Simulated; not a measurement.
Exchange energies: the exact (Fock) value of the Kohn-Sham orbitals and density-functional approximations, in hartree. Species: Ra [Rn] 7s2; Ne [Ne]; Fe3+ [Ar] 3d5. All-electron calculation, non-relativistic Kohn-Sham, r2SCAN, spin-polarised, spherical densities, point nucleus; meta-GGA in the generalised Kohn-Sham scheme. Program: a radial shooting solver on a logarithmic mesh with Libxc functionals. Every spin shell is full or empty, so the densities are truly spherical. Functionals are evaluated on that one density, not self-consistently.

| functional | Ra | Ne | Fe3+ |
|---|---|---|---|
| exact | -401.334 | -12.0746 | -53.6876 |
| LDA | -386.49 | -11.016 | -50.169 |
| B88 | -401.39 | -12.120 | -53.705 |
| PBE | -399.79 | -12.049 | -53.429 |
| RPBE | -400.22 | -12.141 | -53.635 |
| PW91 | -401.32 | -12.098 | -53.660 |
| WC | -398.75 | -11.892 | -53.027 |
| AM05 | -387.21 | -11.180 | -50.536 |
| G96 | -403.01 | -12.124 | -53.814 |
| EV93 | -398.98 | -12.361 | -53.941 |
| APBE | -402.06 | -12.202 | -53.945 |
| revTPSS | -397.55 | -12.093 | -53.329 |
| SCAN | -401.34 | -12.140 | -53.831 |
| r2SCAN | -400.38 | -12.121 | -53.693 |
| MS2 | -398.48 | -12.146 | -53.572 |
| Tao-Mo | -397.82 | -12.134 | -53.443 |

Cost: 3 timed runs behind this took 0.09 to 0.27 s of wall time each, on one thread of Arm Neoverse V2. The hosts were shared with other jobs.
